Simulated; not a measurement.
CH$_{5}$NOSi$_{2}$, SMILES `[SiH3]OC1=N[SiH2]1`. The species carries charge 0 and has multiplicity 1. All single points use the PBE0-D4/def2-TZVP geometry.

```xyz
10

Si   -0.956   -1.072   -1.437
O    -0.997    0.268   -0.400
C     0.024    0.489    0.402
N     1.114   -0.162    0.556
Si    1.040    1.257    1.635
H     0.182   -0.957   -2.375
H    -0.878   -2.324   -0.652
H    -2.246   -0.977   -2.155
H     1.893    2.428    1.342
H     0.824    1.049    3.083
```

Question: What is the dipole moment at PBE/def2-TZVPP? (An estimate is asked.)

Answer: the program gave: 0.79 D, with components (-0.44, 0.62, 0.22) D in this frame, pointing from negative to positive charge.

Question: And with r2SCAN, B3LYP, ωB97M-V? (Best estimate.)

Answer: The calculation gave: r2SCAN 0.84 D, B3LYP 0.95 D, ωB97M-V 1.04 D.

Question: Give the Mulliken charges with PBE, B3LYP, r2SCAN in def2-TZVPP. (Best estimate.)

Answer: Computed: 
```
atom    PBE  B3LYP  r2SCAN
 Si1   0.33   0.40    0.41
  O2  -0.25  -0.33   -0.35
  C3   0.16   0.19    0.18
  N4  -0.27  -0.33   -0.37
 Si5   0.26   0.34    0.42
  H6  -0.04  -0.05   -0.05
  H7  -0.04  -0.05   -0.05
  H8  -0.05  -0.06   -0.06
  H9  -0.05  -0.06   -0.07
 H10  -0.05  -0.06   -0.07
```

B3LYP here is the variant with VWN-RPA as its local correlation; programs differ in this.

Wall-clock times of runs on this molecule (10 atoms): PBE0-D4/def2-TZVPP single point, 4.2 s; wB97M-V/def2-TZVPP single point, 15 s; PBE0-D4/def2-TZVP relaxation, 38 s. They ran on 4 threads of Arm Neoverse V1. The hosts were shared, so the times are rough. The program was a development build.
